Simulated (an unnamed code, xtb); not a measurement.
## Ligand exchange: C2HClF2 + BClF2 → C2HF3 + BCl2F

Species: C2HClF2 `F/C=C(\F)Cl`, singlet; BClF2 (chlorodifluoroborane) `FB(F)Cl`, singlet; C2HF3 (trifluoroethylene) `FC=C(F)F`, singlet; BCl2F (dichlorofluoroborane) `FB(Cl)Cl`, singlet. The partners trade Cl for F: C–Cl and B–F bonds give way to C–F and B–Cl.

Shapes, held fixed at every level: PBE0-D4/def2-TZVP. Programs: unnamed code, xtb 6.7.1. The zero-point and thermal change to 298 K, harmonic and unscaled (PBE0-D4/def2-TZVP), is -0.2 kJ/mol.

```tsv
level	kind	ΔH(298 K) (kJ/mol)	less CCSD(T)/CBS estimate	core time (sum over the molecules)
GFN2-xTB	semi-empirical	+53.7	-18.6	–
r2SCAN-D4/def2-TZVPP	meta-GGA	+65.1	-7.2	20 s
wB97M-V/def2-TZVPP	range-separated hybrid	+65.0	-7.3	39 s
wB97X-V/def2-TZVPP	range-separated hybrid	+63.6	-8.7	27 s
MP2/def2-SVP	perturbation theory	+61.5	-10.8	–
CCSD(T)/def2-TZVPP	coupled cluster or CI	+69.7	-2.6	2.4 min
CCSD/def2-TZVPP	coupled cluster or CI	+69.5	-2.8	–
CCSD(T)/CBS estimate	coupled cluster or CI	+72.3	0.0	5.1 min
```

The highest level, CCSD(T)/CBS estimate, gives ΔH(298 K) = +72.3 kJ/mol; the levels span +53.7 to +72.3. The column of differences is taken from that level and isn't an error. No measured value is set beside it here. The CBS estimate extrapolates MP2 from def2-TZVPP and def2-QZVPP and adds CCSD(T) − MP2 in the triple-zeta set, cores frozen. Core time is wall time times threads, on shared x86 and Arm servers, and rough.

Hardware: 1 to 4 threads of various AMD EPYC, Arm Neoverse and Intel Xeon processors (where recorded). Some hosts were shared with other jobs. The unnamed code was a development build.
